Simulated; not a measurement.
Valence configurations of U (all share [Rn]). Calculated with a radial shooting solver on a logarithmic mesh with Libxc functionals: Dirac Kohn-Sham, LDA (Slater exchange, Perdew-Wang correlation), spin-unpolarised, spherical densities, point nucleus; open shells fill j = l - 1/2 first. Energies are relative to 5f3 6d1 7s2; eigenvalues in eV.

\begin{tabular}{lrrrrr}
valence & E (eV) & e(5f5/2) & e(6d3/2) & e(7p1/2) & e(7s1/2) \\ \hline
5f3 6d1 7s2 & 0.000 & -3.514 & -2.670 & - & -4.334 \\
5f3 7s2 7p1 & 1.371 & -5.638 & - & -2.382 & -5.357 \\
5f2.5 6d0.5 7s2 7p1 & 2.392 & -7.163 & -4.570 & -2.460 & -5.543 \\
5f2 6d1 7s2 7p1 & 3.976 & -8.761 & -5.010 & -2.530 & -5.716 \\
5f5 6d1 & 5.946 & -0.153 & -2.040 & - & - \\
5f4 6d1 7s1 & 2.160 & -0.446 & -1.600 & - & -3.725 \\
5f1 6d1 7s2 7p2 & 12.667 & -14.568 & -7.525 & -3.335 & -7.033 \\
5f1 6d2 7s2 7p1 & 8.954 & -12.129 & -5.888 & -2.647 & -6.025 \\
5f4 7s2 & 0.088 & -1.035 & - & - & -3.971 \\
5f2 6d1 7s1 7p2 & 7.222 & -9.682 & -5.731 & -2.937 & -6.243 \\
\end{tabular}

NIST lists [Rn] 5f3 6d1 7s2 as the ground configuration; this level of theory agrees among the configurations tried. The energies are those of spherical spin-averaged densities, not of single terms.

Cost: 10 timed runs behind this took 0.28 to 2.1 s of wall time each (median 0.3 s), on one thread (processor not recorded).
